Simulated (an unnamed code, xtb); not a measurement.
Relative energy of two isomers of C5H3NOSe

Structure X: `C=CC(=C=O)[Se]C#N`, a singlet. Structure Y: `N#Cc1ccoc1[SeH]`, a singlet. Both are isolated molecules in the gas phase, relaxed with B3LYP/def2-SVP; the shapes shown needn't be the lowest conformers.

X (Å):

```xyz
11

C     1.6483   -2.3292   -0.2310
C     0.4385   -2.3418    0.3449
C    -0.2403   -1.1991    0.9631
C    -1.4240   -1.2553    1.5754
C     1.5556    0.5042    2.4643
N     2.2611    0.5036    3.3894
O    -2.4580   -1.2859    2.1001
Se    0.4508    0.5991    0.9687
H     2.0619   -3.2418   -0.6643
H     2.2563   -1.4227   -0.2865
H    -0.1285   -3.2791    0.3797
```

Y (Å):

```xyz
11

C     0.1868   -0.5918   -3.3001
C     0.4582   -1.4670   -2.2151
C     0.5298   -2.9108   -2.2288
C     0.8147   -3.2848   -0.9547
C     0.7114   -1.0911   -0.9068
N    -0.0333    0.1433   -4.1734
O     0.9251   -2.1818   -0.1507
Se    0.8110    0.5772   -0.0150
H     0.3836   -3.5574   -3.0903
H     0.9658   -4.2435   -0.4673
H     0.5168    1.3254   -1.2523
```

Quicker runs give these differences E(Y) − E(X): GFN2-xTB −40.0 kcal/mol; HF/STO-3G −51.6 kcal/mol (at GFN2-xTB geometries); r2SCAN-D4/def2-SVP −26.5 kcal/mol (at GFN2-xTB geometries).

Task: Estimate E(Y) − E(X) at the level CCSD(T)/def2-SVP + ΔMP2/def2-TZVPP.

Result: Calculated at CCSD(T)/def2-SVP + ΔMP2/def2-TZVPP: E(Y) − E(X) = −20.3 kcal/mol, so structure Y lies lower.

Level by level:

```csv
level,geometry,E(Y) − E(X) (kcal/mol),departure from the last row (kcal/mol),"job, with rough time for the two"
GFN2-xTB,GFN2-xTB,−40.0,−19.7,optimisation
HF/STO-3G,GFN2-xTB,−51.6,−31.2,"single point, 0.58 s"
r2SCAN-D4/def2-SVP,GFN2-xTB,−26.5,−6.1,"single point, 4.6 s"
B3LYP/def2-SVP,B3LYP/def2-SVP,−22.9,−2.6,"optimisation, 41 s"
HF/def2-SVP,B3LYP/def2-SVP,−21.6,−1.2,part of the CCSD(T) run
MP2/def2-SVP,B3LYP/def2-SVP,−24.8,−4.5,part of the CCSD(T) run
CCSD(T)/def2-SVP,B3LYP/def2-SVP,−22.6,−2.2,single point
CCSD(T)/def2-SVP + ΔMP2/def2-TZVPP,B3LYP/def2-SVP,−20.3,,"single point, 1.9 min"
```

As drawn, Y has 3 C∷C, 2 C∷O, 1 Se–H in place of 2 C=C, 1 C=O, 1 C–Se, 1 C–H (∷ is an aromatic bond). Structure X has no ring, Y a 5-membered ring (with an aromatic ring).

The levels shown agree on the order. The largest departure from CCSD(T)/def2-SVP + ΔMP2/def2-TZVPP is that of HF/STO-3G, 31.2 kcal/mol. The last row adds to CCSD(T) the change of the MP2 difference between the two basis sets, here +2.2 kcal/mol.

With thermal terms from frequencies at re-optimised GFN2-xTB minima (ideal gas, soft modes damped towards free rotors, one conformer each, 298.15 K, 1 atm): on the last row, ΔE + ΔZPE = −20.1, ΔH = −21.1, ΔG = −18.7 kcal/mol.

The correlated steps freeze 16 core orbitals; the filled d shell of Se is correlated, in a basis made for valence electrons. Run with the unnamed code, xtb 6.7.1; the last row on 4 threads of Arm Neoverse V1 on a shared host.

Wall-clock times with 11 atoms in the input: unnamed code (10 runs), 0.28 to 47 s each. They ran on 4 threads of Arm Neoverse V1. Each time covers all that its run computed. The machines were shared, and the unnamed code was a development build.
